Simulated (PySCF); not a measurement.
Job file and geometry (Å, from GFN2-xTB) of an NMR shielding run on SMILES [C@@H]1(C)C=[CH][GeH2][C@H]1CC#N, C$_{7}$H$_{11}$GeN, PySCF, GIAO PBE0/pcSseg-1 NMR shielding, non-relativistic, gas phase; density fitting, a coarse starting grid and PySCF grid level 2 are the driver's defaults:

```
$ OMP_NUM_THREADS=1 python probes_run.py task.json out

{"job": {"kind": "nmr", "xc": "PBE0", "basis": "pcSseg-1"}, "charge": 0, "multiplicity": 1}
C     -2.007792    -0.958846    -0.377796
C     -0.729506    -0.568153     0.369433
C     -0.950025     0.778590     1.004137
C     -0.462794     1.874106     0.436210
Ge     0.610929     1.407116    -1.107880
C      0.465107    -0.524123    -0.600439
C      1.754232    -1.011049     0.075617
C      2.119157    -0.151955     1.170459
N      2.400617     0.536930     2.038807
H     -2.866857    -0.929097     0.288922
H     -1.924269    -1.963726    -0.787189
H     -2.178643    -0.259756    -1.196122
H     -0.551647    -1.310192     1.157636
H     -1.562653     0.800174     1.895728
H     -0.635571     2.856665     0.840771
H      2.023148     1.921872    -1.126929
H      0.010288     1.740586    -2.451157
H      0.270008    -1.188923    -1.445047
H      1.633833    -2.030872     0.458439
H      2.577289    -1.008669    -0.646634
```

Question: What does the program print?

Answer: 
```
coarse grid: 75992 points
cycle   1  E = -2404.0492000282  dE =  5.230e-01  |g| = 9.823e-01  |ddm| = 4.200e+00
cycle   2  E = -2403.8982298374  dE =  1.510e-01  |g| = 1.256e+00  |ddm| = 1.471e+00
cycle   3  E = -2404.1287963848  dE = -2.306e-01  |g| = 3.879e-01  |ddm| = 1.077e+00
cycle   4  E = -2404.1589316797  dE = -3.014e-02  |g| = 9.203e-02  |ddm| = 2.834e-01
cycle   5  E = -2404.1604357674  dE = -1.504e-03  |g| = 1.890e-02  |ddm| = 8.525e-02
cycle   6  E = -2404.1605263543  dE = -9.059e-05  |g| = 5.058e-03  |ddm| = 2.264e-02
cycle   7  E = -2404.1605311748  dE = -4.821e-06  |g| = 1.918e-03  |ddm| = 5.783e-03
final grid: 161584 points
cycle   8  E = -2404.1605534026  dE =  1.459e-06  |g| = 3.152e-03  |ddm| = 5.092e-03
cycle   9  E = -2404.1605477829  dE =  5.620e-06  |g| = 5.627e-03  |ddm| = 7.388e-03
cycle  10  E = -2404.1605559269  dE = -8.144e-06  |g| = 3.115e-04  |ddm| = 4.802e-03
cycle  11  E = -2404.1605559514  dE = -2.445e-08  |g| = 6.342e-05  |ddm| = 3.561e-04
cycle  12  E = -2404.1605559520  dE = -6.721e-10  |g| = 2.263e-05  |ddm| = 6.046e-05
converged SCF energy = -2404.1605559520

GIAO shielding tensors (ppm)
atom      isotropic    diamagn.    paramagn.     s11        s22        s33       span
  0 C      160.591     247.085     -86.494    145.812    152.597    183.364     37.552
  1 C      134.027     247.253    -113.226    112.314    138.626    151.142     38.828
  2 C       21.596     256.762    -235.166    -98.992     27.813    135.968    234.960
  3 C       57.797     258.613    -200.816    -49.137     60.488    162.039    211.176
  4 Ge    1433.433    2756.573   -1323.139   1285.114   1438.603   1576.583    291.469
  5 C      155.388     248.860     -93.472    144.150    145.731    176.281     32.131
  6 C      163.237     248.301     -85.063    151.672    159.300    178.739     27.067
  7 C       62.715     261.465    -198.750    -54.256    -45.530    287.930    342.185
  8 N      -38.719     339.890    -378.609   -206.763   -203.383    293.989    500.753
  9 H       30.398      29.774       0.624     25.667     27.648     37.879     12.213
 10 H       30.486      30.310       0.177     25.852     27.822     37.784     11.932
 11 H       31.058      30.840       0.219     26.123     31.180     35.872      9.749
 12 H       29.245      33.654      -4.409     25.236     28.429     34.071      8.835
 13 H       24.565      32.649      -8.085     23.420     24.121     26.153      2.732
 14 H       25.458      32.005      -6.546     23.627     25.796     26.953      3.326
 15 H       27.112      30.299      -3.188     20.471     22.316     38.548     18.078
 16 H       26.945      29.823      -2.878     20.405     21.483     38.947     18.542
 17 H       30.425      33.716      -3.291     26.081     28.941     36.253     10.171
 18 H       29.245      28.880       0.365     24.212     27.212     36.312     12.100
 19 H       29.223      28.165       1.058     24.876     26.503     36.289     11.413
```

Relativistic effects, spin–orbit coupling among them, are left out; they matter for Ge and for the light atoms bonded to it.

Size and cost of the density-fitted run: 232 basis functions, 56 s wall time on 1 thread of an Arm Neoverse V2, shared host; peak memory 0.97 GiB.
